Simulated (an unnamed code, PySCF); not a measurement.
Breaking the B1–F4 bond in BFH4O (SMILES BF.O) (multiplicity 1 held, fragments rigid). Energies count from the point at 1.376 Å.
Geometry at that point (charge 0, multiplicity 1):
```xyz
7

B     -0.6971     0.2421     0.1535
H     -0.9335     0.3911     1.3210
H     -1.5498    -0.1785    -0.5795
F      0.1568     1.1684    -0.4011
O      0.3463    -1.1962     0.2463
H      1.1241    -0.9713     0.7764
H      0.6629    -1.3976    -0.6458
```

R- and RO- levels are restricted; in cc, def2 and unpolarised 6-31G sets they are followed outwards from rest. U- levels take the lowest unrestricted solution at each point, which mixes spins at long bonds. Curves can end on different states.

Frozen-core correlation. Rows in 3-21G, 6-31G* carry no dispersion term and start afresh at each structure (6-31G* with six Cartesian d functions). MP2/6-31G* freezes PySCF's default core.

The values were computed with the unnamed code with Gaussian orbitals; PySCF for 3-21G rows, 6-31G* rows. Each number belongs to the level named beside it.

Energies in kcal/mol.

| R (Å) | R-HF/3-21G | U-PBE/cc-pVTZ | U-wB97X-V/cc-pVTZ | R-MP2/6-31G* | R-MP2/cc-pVTZ | U-SCS-MP2/cc-pVTZ |
|---|---|---|---|---|---|---|
| 1.101 | 73.5 | 55.8 | 55.1 | 60.0 | 54.6 | 54.9 |
| 1.239 | 14.9 | 10.6 | 10.0 | 11.6 | 9.7 | 9.8 |
| 1.376 | 0.0 | 0.0 | 0.0 | 0.0 | 0.0 | 0.0 |
| 1.514 | 5.8 | 4.9 | 5.8 | 5.3 | 6.2 | 6.0 |
| 1.652 | 20.8 | 16.4 | 18.5 | 18.2 | 19.1 | 18.8 |
| 1.858 | 48.8 | 37.2 | 41.2 | 42.2 | 42.3 | 41.9 |
| 2.065 | 76.5 | 57.5 | 63.6 | 66.5 | 65.3 | 64.7 |
| 2.409 | 117.0 | 86.0 | 95.6 | 102.2 | 98.6 | 97.7 |
| 2.753 | 150.6 | 107.4 | 120.6 | 131.4 | 125.1 | 150.6 |
| 3.166 | 183.4 | 123.5 | 140.3 | 159.6 | 149.9 | 162.2 |
| 3.716 | 214.4 | 134.5 | 154.8 | 187.9 | 174.7 | 166.1 |
| 4.405 | 236.1 | 140.9 | 163.2 | 209.3 | 196.7 | 167.2 |

Doubts at one or more of the structures used: a restricted determinant that unrestricted orbitals would lower (R-HF/3-21G, R-MP2/6-31G*, R-MP2/cc-pVTZ); a spin-contaminated determinant (U-PBE/cc-pVTZ, U-wB97X-V/cc-pVTZ, U-SCS-MP2/cc-pVTZ).
